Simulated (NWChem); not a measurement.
System: AlH4SO2F; SMILES of its parts S.[OH][Al]([OH])[F]

NWChem input:

```
start job
memory heap 200 mb stack 900 mb global 1100 mb
geometry units angstroms noautoz
  Al     0.106739    -0.589660     0.129062
  F     -1.074286    -0.700593    -1.058051
  O     -0.407092    -0.488120     1.765860
  H     -0.295256    -1.208388     2.388060
  O      1.643179    -1.254402    -0.196841
  H      1.917542    -1.531079    -1.071835
  S      0.208577     1.933044     0.052989
  H     -1.006009     1.981672    -0.539806
  H     -0.311788     1.814077     1.299607
end
basis spherical
  Al library def2-svp
  F library def2-svp
  O library def2-svp
  H library def2-svp
  S library def2-svp
end
dft
  xc m06-2x
  iterations 150
  mulliken
end
task dft gradient
```

Output (shortened):

```
             Northwest Computational Chemistry Package (NWChem) 7.3.0
             --------------------------------------------------------

 C1  symmetry detected

                             Geometry "geometry" -> ""
                             -------------------------

 Output coordinates in angstroms (scale by  1.889725989 to convert to a.u.)

  No.       Tag          Charge          X              Y              Z
 ---- ---------------- ---------- -------------- -------------- --------------
    1 Al                  13.0000     0.01351306     0.65793848    -0.05168678
    2 F                    9.0000    -1.47551305     0.71453678    -0.82367209
    3 O                    8.0000     1.41332368     0.43213180    -1.02275935
    4 H                    1.0000     2.05181838     1.12955710    -1.17879972
    5 O                    8.0000     0.18339534     1.47707783     1.43454783
    6 H                    1.0000    -0.56131800     1.81894656     1.93049897
    7 S                   16.0000    -0.06967873    -1.83801547     0.32710942
    8 H                    1.0000    -1.00575149    -1.97122551    -0.63985109
    9 H                    1.0000     0.96030625    -1.82673880    -0.55492976

 Effective nuclear repulsion energy (a.u.)     299.2408608970

                                 NWChem DFT Module
                                 -----------------

 Summary of "ao basis" -> "ao basis" (spherical)
 ------------------------------------------------------------------------------
       Tag                 Description            Shells   Functions and Types
 ---------------- ------------------------------  ------  ---------------------
 Al                         def2-svp                 8       18   4s3p1d
 F                          def2-svp                 6       14   3s2p1d
 O                          def2-svp                 6       14   3s2p1d
 H                          def2-svp                 3        5   2s1p
 S                          def2-svp                 8       18   4s3p1d

            General Information
            -------------------
          SCF calculation type: DFT
          Wavefunction type:  closed shell.
          No. of atoms     :     9
          No. of electrons :    58
           Alpha electrons :    29
            Beta electrons :    29
          Charge           :     0
          Spin multiplicity:     1
          Use of symmetry is: off; symmetry adaption is: off
          Maximum number of iterations: 150
          AO basis - number of functions:    98
                     number of shells:    46
          Convergence on energy requested:  1.00D-06
          Convergence on density requested:  1.00D-05
          Convergence on gradient requested:  5.00D-04

              XC Information
              --------------
                       M06-2X Method XC Functional
                     Hartree-Fock (Exact) Exchange  0.540
                        M06-2X Exchange Functional  1.000
                      M06-2X Correlation Potential  1.000

             Grid Information
             ----------------
          Grid used for XC integration:  medium
          Radial quadrature: Mura-Knowles
          Angular quadrature: Lebedev.
          Tag              B.-S. Rad. Rad. Pts. Rad. Cut. Ang. Pts.
          ---              ---------- --------- --------- ---------
          Al                  1.25       88           9.0       590
          F                   0.50       49          10.0       434
          O                   0.60       49          11.0       434
          H                   0.35       45          12.0       434
          S                   1.00       88          11.0       590
          Grid pruning is: on
          Number of quadrature shells:   503
          Spatial weights used:  Erf1

      Superposition of Atomic Density Guess
      -------------------------------------

 Sum of atomic energies:        -889.81067080

      Non-variational initial energy
      ------------------------------

 Total energy =    -890.735527
 1-e energy   =   -1828.678290
 2-e energy   =     638.701902
 HOMO         =      -0.375955
 LUMO         =      -0.008953

     ---------------------------------------------
      Total Density - Mulliken Population Analysis
     ---------------------------------------------

    Atom       Charge   Shell Charges
 -----------   ------   -------------------------------------------------------
    1 Al  13    11.58   2.00  1.99  0.55  0.05  5.93  0.52  0.25  0.29
    2 F    9     9.68   1.99  1.15  0.79  3.57  2.18  0.00
    3 O    8     8.89   1.99  1.11  0.64  3.14  2.01  0.00
    4 H    1     0.66   0.52  0.07  0.06
    5 O    8     8.89   1.99  1.11  0.64  3.15  2.00  0.00
    6 H    1     0.65   0.52  0.07  0.06
    7 S   16    16.09   2.00  1.99  1.17  0.63  5.94  1.70  2.62  0.03
    8 H    1     0.78   0.57  0.19  0.03
    9 H    1     0.78   0.57  0.18  0.03

   convergence    iter        energy       DeltaE   RMS-Dens  Diis-err
 ---------------- ----- ----------------- --------- --------- ---------
 d= 0,ls=0.0,diis     1   -892.8350490870 -1.19D+03  1.43D-02  1.42D+00
 d= 0,ls=0.0,diis     2   -892.8421751125 -7.13D-03  6.60D-03  1.75D+00
 d= 0,ls=0.0,diis     3   -892.9961342021 -1.54D-01  7.28D-04  7.17D-03
 d= 0,ls=0.0,diis     4   -892.9969073207 -7.73D-04  2.35D-04  1.07D-03
 d= 0,ls=0.0,diis     5   -892.9970086112 -1.01D-04  8.21D-05  1.92D-04
  Resetting Diis
 d= 0,ls=0.0,diis     6   -892.9970256519 -1.70D-05  2.30D-05  6.07D-06
 d= 0,ls=0.0,diis     7   -892.9970264774 -8.25D-07  6.27D-06  2.06D-07

         Total DFT energy =     -892.997026477429
      One electron energy =    -1833.987623342238
           Coulomb energy =      715.306679477539
    Exchange-Corr. energy =      -73.556943509751
 Nuclear repulsion energy =      299.240860897020

 Numeric. integr. density =       57.999995542652

                       DFT Final Molecular Orbital Analysis
                       ------------------------------------

 Vector   27  Occ=2.000000D+00  E=-3.887265D-01
              MO Center=  5.2D-01,  4.0D-01,  2.3D-01, r^2= 4.0D+00
   Bfn.  Coefficient  Atom+Function         Bfn.  Coefficient  Atom+Function
  ----- ------------  ---------------      ----- ------------  ---------------
    38      0.325601  3 O  pz                57      0.293484  5 O  pz
    82      0.264896  7 S  py                41      0.244120  3 O  pz
    55      0.242914  5 O  px                60      0.205451  5 O  pz
    79      0.194531  7 S  py                58      0.177142  5 O  px
    23     -0.133360  2 F  py                37      0.122160  3 O  py

 Vector   28  Occ=2.000000D+00  E=-3.707464D-01
              MO Center=  9.0D-01,  7.0D-01, -2.1D-01, r^2= 2.8D+00
   Bfn.  Coefficient  Atom+Function         Bfn.  Coefficient  Atom+Function
  ----- ------------  ---------------      ----- ------------  ---------------
    38      0.346706  3 O  pz                41      0.278305  3 O  pz
    36      0.275339  3 O  px                56      0.242482  5 O  py
    57     -0.217038  5 O  pz                39      0.215947  3 O  px
    37     -0.214435  3 O  py                59      0.195270  5 O  py
    40     -0.171254  3 O  py                60     -0.168233  5 O  pz

 Vector   29  Occ=2.000000D+00  E=-3.669555D-01
              MO Center=  2.5D-01,  4.4D-01,  7.1D-01, r^2= 3.9D+00
   Bfn.  Coefficient  Atom+Function         Bfn.  Coefficient  Atom+Function
  ----- ------------  ---------------      ----- ------------  ---------------
    56      0.416502  5 O  py                82      0.360158  7 S  py
    59      0.318558  5 O  py                79      0.248648  7 S  py
    38     -0.227974  3 O  pz                41     -0.172847  3 O  pz
    57     -0.163253  5 O  pz                76      0.138766  7 S  py
    60     -0.128382  5 O  pz                55      0.122893  5 O  px

 Vector   30  Occ=0.000000D+00  E= 3.786731D-02
              MO Center= -4.5D-01, -1.3D+00, -2.1D-01, r^2= 5.0D+00
   Bfn.  Coefficient  Atom+Function         Bfn.  Coefficient  Atom+Function
  ----- ------------  ---------------      ----- ------------  ---------------
    90      1.084628  8 H  s                  4      0.765612  1 Al s
    74     -0.695176  7 S  s                 81      0.646724  7 S  px
    83      0.461887  7 S  pz                89      0.290736  8 H  s
    54     -0.241786  5 O  s                  3     -0.208314  1 Al s
    73     -0.201381  7 S  s                 35     -0.197671  3 O  s

 Vector   31  Occ=0.000000D+00  E= 4.415211D-02
              MO Center=  3.7D-01, -9.0D-01, -1.6D-01, r^2= 5.7D+00
   Bfn.  Coefficient  Atom+Function         Bfn.  Coefficient  Atom+Function
  ----- ------------  ---------------      ----- ------------  ---------------
    95      1.014010  9 H  s                 81     -0.714931  7 S  px
     4      0.695688  1 Al s                 74     -0.517016  7 S  s
    83      0.305757  7 S  pz                94      0.293168  9 H  s
    35     -0.245360  3 O  s                 48      0.228835  4 H  s
    54     -0.229391  5 O  s                 90     -0.202703  8 H  s

 Vector   32  Occ=0.000000D+00  E= 7.236609D-02
              MO Center=  1.4D-01, -1.5D-01, -1.7D-01, r^2= 7.0D+00
   Bfn.  Coefficient  Atom+Function         Bfn.  Coefficient  Atom+Function
  ----- ------------  ---------------      ----- ------------  ---------------
    74      0.795986  7 S  s                 95     -0.790094  9 H  s
     4      0.657448  1 Al s                 90     -0.627339  8 H  s
    83     -0.604669  7 S  pz                54     -0.386867  5 O  s
    67      0.306369  6 H  s                 35     -0.272737  3 O  s
    48      0.229833  4 H  s                 12      0.213595  1 Al py

     ---------------------------------------------
      Total Density - Mulliken Population Analysis
     ---------------------------------------------

    Atom       Charge   Shell Charges
 -----------   ------   -------------------------------------------------------
    1 Al  13    12.09   2.00  1.98  0.58 -0.04  5.93  0.78  0.40  0.46
    2 F    9     9.45   1.99  1.10  0.83  3.34  2.19  0.00
    3 O    8     8.55   1.99  1.04  0.68  2.88  1.95  0.01
    4 H    1     0.79   0.67  0.06  0.07
    5 O    8     8.51   1.99  1.05  0.67  2.88  1.92  0.01
    6 H    1     0.80   0.67  0.06  0.07
    7 S   16    16.10   2.00  1.99  1.23  0.60  5.93  1.83  2.47  0.05
    8 H    1     0.86   0.69  0.14  0.03
    9 H    1     0.84   0.68  0.14  0.03

     -------------------------------------------
      Total Density - Lowdin Population Analysis
     -------------------------------------------

    Atom       Charge   Shell Charges
 -----------   ------   -------------------------------------------------------
    1 Al  13    12.70   2.00  1.92  0.44  0.17  5.82  0.94  0.62  0.79
    2 F    9     9.28   1.98  1.00  0.78  3.22  2.30  0.00
    3 O    8     8.28   1.97  0.86  0.61  2.72  2.12  0.01
    4 H    1     0.91   0.55  0.17  0.19
    5 O    8     8.26   1.97  0.86  0.60  2.71  2.10  0.01
    6 H    1     0.92   0.55  0.17  0.19
    7 S   16    15.71   2.00  1.95  0.95  0.64  5.82  1.89  2.41  0.06
    8 H    1     0.97   0.60  0.29  0.08
    9 H    1     0.96   0.59  0.29  0.08

     Multipole analysis of the density
     ---------------------------------

     L   x y z        total         alpha         beta         nuclear
     -   - - -        -----         -----         ----         -------
     0   0 0 0     -0.000000    -29.000000    -29.000000     58.000000

     1   1 0 0      0.100581      0.050291      0.050291      0.000000
     1   0 1 0     -0.805752     -0.402876     -0.402876      0.000000
     1   0 0 1      0.060913      0.030456      0.030456      0.000000

     2   2 0 0    -30.730746    -91.039809    -91.039809    151.348872
     2   1 1 0      1.326459     -1.575752     -1.575752      4.477963
     2   1 0 1     -3.658678      2.253448      2.253448     -8.165573
     2   0 2 0    -26.319997   -182.840019   -182.840019    339.360041
     2   0 1 1      1.146784     -3.911923     -3.911923      8.970631
     2   0 0 2    -32.018313    -84.784508    -84.784508    137.550702

            General Information
            -------------------
          SCF calculation type: DFT
          Wavefunction type:  closed shell.
          No. of atoms     :     9
          No. of electrons :    58
           Alpha electrons :    29
            Beta electrons :    29
          Charge           :     0
          Spin multiplicity:     1
          Use of symmetry is: off; symmetry adaption is: off
          Maximum number of iterations: 150
          AO basis - number of functions:    98
                     number of shells:    46
          Convergence on energy requested:  1.00D-06
          Convergence on density requested:  1.00D-05
          Convergence on gradient requested:  5.00D-04

              XC Information
              --------------
                       M06-2X Method XC Functional
                     Hartree-Fock (Exact) Exchange  0.540
                        M06-2X Exchange Functional  1.000
                      M06-2X Correlation Potential  1.000

             Grid Information
             ----------------
          Grid used for XC integration:  medium
          Radial quadrature: Mura-Knowles
          Angular quadrature: Lebedev.
          Tag              B.-S. Rad. Rad. Pts. Rad. Cut. Ang. Pts.
          ---              ---------- --------- --------- ---------
          Al                  1.25       88           9.0       590
          F                   0.50       49          10.0       434
          O                   0.60       49          11.0       434
          H                   0.35       45          12.0       434
          S                   1.00       88          11.0       590
          Grid pruning is: on
          Number of quadrature shells:   503
          Spatial weights used:  Erf1

          Convergence Information
          -----------------------
          Convergence aids based upon iterative change in
          total energy or number of iterations.
          Levelshifting, if invoked, occurs when the
          HOMO/LUMO gap drops below (HL_TOL):  1.00D-02
          DIIS, if invoked, will attempt to extrapolate
          using up to (NFOCK): 10 stored Fock matrices.

                    Damping( 0%)  Levelshifting(0.5)       DIIS
                  --------------- ------------------- ---------------
          dE  on:    start            ASAP                start
          dE off:    2 iters        150 iters           150 iters

                            NWChem DFT Gradient Module
                            --------------------------

  charge          =   0.00
  wavefunction    = closed shell

                         DFT ENERGY GRADIENTS

    atom               coordinates                        gradient
                 x          y          z           x          y          z
   1 Al      0.025536   1.243323  -0.097674    0.000560  -0.001195   0.000920
   2 F      -2.788315   1.350279  -1.556515   -0.003739   0.000557  -0.002138
   3 O       2.670794   0.816611  -1.932735    0.002898  -0.000095  -0.001591
   4 H       3.877375   2.134553  -2.227608   -0.000607  -0.000496   0.000196
   5 O       0.346567   2.791272   2.710902    0.000269   0.001946   0.003020
   6 H      -1.060737   3.437311   3.648114    0.000482  -0.000397  -0.000537
   7 S      -0.131674  -3.473346   0.618147   -0.000220  -0.000359   0.003367
   8 H      -1.900595  -3.725076  -1.209143   -0.001245  -0.000436  -0.001524
   9 H       1.814716  -3.452036  -1.048665    0.001602   0.000474  -0.001714
```

Level: M06-2X/def2-SVP. Coordinates come from a PBE0/def2-SVP optimisation.
